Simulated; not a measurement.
Consider the formal exchange of groups at a B–C bond: `BC(B)[SiH3]` + `FC1C=N1` → `BC1C=N1` + `BC(F)[SiH3]`.

Program: an electronic-structure code. Geometries: PBE0-D4/def2-TZVP. ΔE: electronic, gas phase. CCSD(T)/CBS is the MP2 limit (def2-TZVPP, def2-QZVPP) plus CCSD(T) − MP2 in def2-TZVPP, frozen cores. Functionals use def2-TZVPP. B3LYP here is the variant with VWN-RPA as its local correlation; programs differ in this.

CCSD(T)/CBS gives +0.77 eV.

Problem. Another level gave +0.78 eV. Which?
A. r2SCANh-D4/def2-TZVPP
B. LDA (SPW92)/def2-TZVPP
C. B3LYP-D4/def2-TZVPP
D. BHLYP/def2-TZVPP

Solution. A. r2SCANh-D4 0.78, BHLYP 0.69, B3LYP-D4 0.64, LDA (SPW92) 0.84 eV.

Largest T1 diagnostic among the species: 0.013.

From PBE to PBE0 (25 % exact exchange), in def2-TZVPP and without D4, ΔE moves by +0.10 eV. The D4 term adds +0.04 eV with B3LYP and +0.02 eV with PBE0; it sums over pairs of atoms, weighted by their polarisabilities, and B3LYP, whose exchange is more repulsive, gets the larger term. Leaving LDA and LC-ωPBE aside and taking each functional with its dispersion term where it has one, the values, not all of them listed here, spread over 0.32 eV, from BLYP-D4 to PBE-QIDH. LDA lies +0.15 eV from PBE without D4.

CCSD(T)/CBS has its own doubt, a few kJ/mol and more with outer-core shells, so smaller differences from it don't rank the levels.

Wall times of runs on species here (6 to 12 atoms): BLYP-D4/def2-TZVPP single point (4 runs), 1.2 to 2.7 s each; B3LYP-D4/def2-TZVPP single point (4 runs), 1.9 to 5.5 s each; MP2/def2-QZVPP single point (4 runs), 8.5 to 25 s each; PBE0-D4/def2-TZVP vibrational analysis (4 runs), 44 s to 2.2 min each. They ran on 2 threads of AMD EPYC 9R45 or Arm Neoverse V1. The hosts were shared with other jobs. The program was a development build.
